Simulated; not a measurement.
Results of a calculation; reference values are marked as such.
Species: Pa4+. Configuration: [Rn] 5f1 (the NIST ground configuration). Code: a radial shooting solver on a logarithmic mesh with Libxc functionals. Model: scalar-relativistic Kohn-Sham, BLYP, spin-unpolarised, spherical densities, finite nucleus; Fermi nuclear charge, rms radius 5.6995 fm.

Local quantities along the radius. ELF = 1/(1 + alpha^2) is the electron localisation function; alpha = (tau - tau_W)/tau_unif compares the Pauli kinetic energy density with that of the uniform gas. tau is taken from the large components.

```
   r/bohr * ELF (the largest magnitude, 0.999, reaches the edge; | marks zero)
 0.001635 |                                                      *
 0.002215 |                                                      *
 0.003027 |                                                      *
 0.004135 |                                                      *
 0.005604 |                                                     *
 0.007656 |                                                    *
  0.01046 |                                             *
  0.01429 |                            *
  0.01936 |                  *
  0.02645 |                         *
  0.03614 |                                      *
  0.04937 |                                     *
  0.06692 |                     *
  0.09142 |                        *
   0.1249 |                                      *
   0.1706 |                        *
   0.2312 |                    *
   0.3159 |                                      *
   0.4316 |                           *
   0.5849 |                   *
   0.7991 |                                   *
    1.092 |                     *
    1.491 |                            *
    2.021 |                                      *
    2.761 |                   *
    3.772 |*
    5.153 *
```

On this mesh the ELF has minima near r = 0.019, 0.079, 0.20, 0.50, 1.3 bohr, which separate the shells, and maxima near 0.042 (0.74), 0.12 (0.70), 0.32 (0.71), 0.80 (0.65), 2.0 (0.71).

Cost: the calculation behind this needed 0.2 s of wall time on one thread (processor not recorded).
